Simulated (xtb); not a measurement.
BBr₂ (SMILES Br[B]Br), doublet, geometry from GFN2-xTB, atoms displaced at random by about 0.06 Å a coordinate; GFN2-xTB (xtb).

Starting point, a job that works:

xtb was given this input:
```
$ xtb mol.xyz --gfn 2 --chrg 0 --uhf 1 --opt --json

# file mol.xyz
3

Br    -1.65605671    -0.13534734     0.08785557
B      0.00908760     0.79440836    -0.04575200
Br     1.64847177    -0.00368326     0.09711099
```

It converges to -9.37116 Eh.

Edit:
```diff
-$ xtb mol.xyz --gfn 2 --chrg 0 --uhf 1 --opt --json
+$ xtb mol.xyz --gfn 2 --chrg 0 --uhf 1 --opt --charge=0 --json
```

### Question
What does the program do after this edit?

### Answer
An option is misspelt. The program ignores the option; the run is otherwise unchanged.

Edit:
```diff
-$ xtb mol.xyz --gfn 2 --chrg 0 --uhf 1 --opt --json
+$ xtb mol.xyz --gfn 3 --chrg 0 --uhf 1 --opt --json
```

### Question
What does the program do after this edit?

### Answer
--gfn 3 names no method. The program accepts it and gives the same energy as the correct input, -9.37116 Eh, so here the slip does no harm.

Edit:
```diff
-$ xtb mol.xyz --gfn 2 --chrg 0 --uhf 1 --opt --json
+$ xtb mol.xyz --gfn 2 --chrg 0 --uhf 1 --opt --alpb benzenne --json
```

### Question
What happens when this is run?

### Answer
The solvent name is misspelt. The program stops before any SCF cycle: `-1- solv_model_loadInternalParam: solvent: 'benzenne' is not parametrized`.
